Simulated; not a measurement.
Fractional charge and spin in the 6p shell of curium: the spin-up occupation runs from 2 to 3 and the spin-down occupation from 2 to 3; the fullest corner is Cm3+, [Hg] 5f(up 3.5, down 3.5) 6p(up 3, down 3). All-electron calculation, scalar-relativistic Kohn-Sham, PBE, spin-polarised, spherical densities, point nucleus. Program: a radial shooting solver on a logarithmic mesh with Libxc functionals. Energy (eV) minus the two flat planes that join the four corners (they meet along the diagonal where the two added fractions sum to one electron); zero is where a piecewise linear energy would lie.

\begin{tabular}{lrrrrr}
down \ up & 2 & 2.25 & 2.5 & 2.75 & 3 \\ \hline
2 & 0.000 & -1.198 & -1.593 & -1.192 & 0.000 \\
2.25 & -1.198 & -1.541 & -1.089 & 0.151 & -1.147 \\
2.5 & -1.593 & -1.089 & 0.201 & -1.049 & -1.525 \\
2.75 & -1.192 & 0.151 & -1.049 & -1.477 & -1.140 \\
3 & 0.000 & -1.147 & -1.525 & -1.140 & 0.000 \\
\end{tabular}

Corners above the fullest one (they belong to Cm4+ and the next ion): (up 3, down 2) 55.660 eV, (up 2, down 3) 55.660 eV, (up 2, down 2) 124.60 eV. With half an added electron in each spin the energy lies 0.201 eV from the planes, and with half an added electron in spin up alone -1.593 eV. The planes are only a guide here: the flat-plane condition holds for ground states with one frontier orbital, while this shell lies below other occupied shells, so the corners above the fullest one are inner-hole states and not the ground states of those ions.

Cost: 15 timed runs behind this needed 0.47 to 0.49 s of wall time each (median 0.48 s), on one thread of Arm Neoverse N1. The hosts were shared with other jobs, which can slow a run.
